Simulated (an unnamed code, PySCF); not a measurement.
Breaking the B1–Br3 bond in BBr2H (SMILES BrBBr) (multiplicity 1 held, fragments rigid). Energies count from the point at 1.902 Å.
Geometry at that point (charge 0, multiplicity 1):
```xyz
4

B     -0.623    -0.381    -0.413
H     -1.500    -0.917    -0.993
Br    -0.328     1.478    -0.688
Br     0.460    -1.397     0.775
```

```json
[
 {"level": "R-B3LYP/LANL2DZ", "energy at R = 6.086 Å (kcal/mol)": "116.13", "cost": "-"},
 {"level": "R-B3LYP/cc-pVTZ", "energy at R = 6.086 Å (kcal/mol)": "123.50", "cost": "×0.7"},
 {"level": "U-B3LYP/cc-pVTZ", "energy at R = 6.086 Å (kcal/mol)": "101.29", "cost": "-"},
 {"level": "R-wB97X-V/cc-pVTZ", "energy at R = 6.086 Å (kcal/mol)": "159.27", "cost": "×2"},
 {"level": "U-wB97X-V/cc-pVTZ", "energy at R = 6.086 Å (kcal/mol)": "107.83", "cost": "-"},
 {"level": "R-MP2/cc-pVTZ", "energy at R = 6.086 Å (kcal/mol)": "134.66", "cost": "-"},
 {"level": "U-MP2/cc-pVTZ", "energy at R = 6.086 Å (kcal/mol)": "109.12", "cost": "-"},
 {"level": "R-SCS-MP2/cc-pVTZ", "energy at R = 6.086 Å (kcal/mol)": "128.00", "cost": "-"},
 {"level": "R-CCSD/cc-pVTZ", "energy at R = 6.086 Å (kcal/mol)": "127.15", "cost": "-"},
 {"level": "U-CCSD(T)/cc-pVTZ", "energy at R = 6.086 Å (kcal/mol)": "104.57", "cost": "-"},
 {"level": "CASSCF(6,4)/cc-pVTZ", "energy at R = 6.086 Å (kcal/mol)": "88.96", "cost": "-"},
 {"level": "FIC-NEVPT4(SD) on CASSCF(6,4)/cc-pVTZ", "energy at R = 6.086 Å (kcal/mol)": "104.10", "cost": "-"},
 {"level": "FIC-MRCISD on CASSCF(6,4)/cc-pVTZ", "energy at R = 6.086 Å (kcal/mol)": "101.38", "cost": "-"},
 {"level": "FIC-MRCISD+Q on CASSCF(6,4)/cc-pVTZ", "energy at R = 6.086 Å (kcal/mol)": "103.60", "cost": "-"}
]
```

The rows run from 88.96 (CASSCF(6,4)/cc-pVTZ) to 159.27 kcal/mol (R-wB97X-V/cc-pVTZ). At this distance restricted coupled cluster ends too high (R-CCSD 127.15 kcal/mol, against 104.57 from U-CCSD(T) and 103.60 from FIC-MRCISD+Q), as do the other restricted rows: this is a failure of the method on a closed-shell reference, not the bond's true energy.

Restricted levels (R-, RO-) in cc, def2 and unpolarised 6-31G sets keep to the state of the molecule at rest. U- levels take the lowest unrestricted solution at each point, which mixes spins at long bonds. Active spaces are followed from a long bond inwards. Levels need not reach the same state.

Cores are frozen in the correlated methods. Filled d and f shells under p-block atoms count as core. Rows in LANL2DZ carry no dispersion term and start afresh at each structure. LANL2DZ brings its own core potentials from Na on.

Doubts at one or more of the structures used: a restricted determinant that unrestricted orbitals would lower (R-B3LYP/LANL2DZ, R-B3LYP/cc-pVTZ, R-wB97X-V/cc-pVTZ, R-MP2/cc-pVTZ, R-SCS-MP2/cc-pVTZ, R-CCSD/cc-pVTZ); a spin-contaminated determinant (U-B3LYP/cc-pVTZ, U-wB97X-V/cc-pVTZ, U-MP2/cc-pVTZ, U-CCSD(T)/cc-pVTZ); other coupled-cluster roots lie near (R-CCSD/cc-pVTZ); T1 above 0.05 (R-CCSD/cc-pVTZ); active orbitals that take no part (CASSCF(6,4)/cc-pVTZ, FIC-NEVPT4(SD) on CASSCF(6,4)/cc-pVTZ, FIC-MRCISD on CASSCF(6,4)/cc-pVTZ, FIC-MRCISD+Q on CASSCF(6,4)/cc-pVTZ).

Run with the unnamed code; PySCF for LANL2DZ rows. Values without a source in brackets are computed.

Costs are rough ratios of core time to R-PBE/cc-pVTZ (about 6 s over the structures, on one shared machine); a dash marks a level with no comparable run of its own.
